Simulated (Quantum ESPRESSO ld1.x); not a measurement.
The numbers below are computed, except where a source is named.
Species: the lawrencium ion Lr12+. Configuration: [Rn] 5f4.75 7s0.25 (fractional occupations, a model configuration). Level of theory: Dirac Kohn-Sham, Slater X-alpha with alpha = 1, spin-unpolarised, spherical densities, point nucleus; open shells are shared between the two j in proportion to 2j + 1 (ld1.x of Quantum ESPRESSO 7.5).

Normalised radial functions P(r) = r R(r) (large component), r in bohr:

| r | 6f5/2 |
|---|---|
| 0.001883 | 0.0000 |
| 0.002552 | 0.0000 |
| 0.003459 | 0.0000 |
| 0.004651 | 0.0000 |
| 0.006303 | 0.0000 |
| 0.008474 | 0.0001 |
| 0.01148 | 0.0004 |
| 0.01557 | 0.0010 |
| 0.02093 | 0.0028 |
| 0.02836 | 0.0074 |
| 0.03813 | 0.0184 |
| 0.05168 | 0.0435 |
| 0.07004 | 0.0939 |
| 0.09416 | 0.1759 |
| 0.1276 | 0.2833 |
| 0.173 | 0.3575 |
| 0.2325 | 0.3003 |
| 0.3151 | 0.0386 |
| 0.4237 | -0.3285 |
| 0.5742 | -0.5401 |
| 0.7782 | -0.3079 |
| 1.046 | 0.2907 |
| 1.418 | 0.8372 |
| 1.922 | 0.8426 |
| 2.584 | 0.4339 |
| 3.502 | 0.1015 |
| 4.708 | 0.0095 |
| 6.381 | 0.0002 |

6f5/2 (empty): eigenvalue -119.63 eV, 2 radial nodes at r = 0.326, 0.917 bohr, <r> = 1.71 bohr, 90 % of the charge inside 2.42 bohr.

The calculation behind this took 0.86 s of wall time on one thread (processor not recorded).
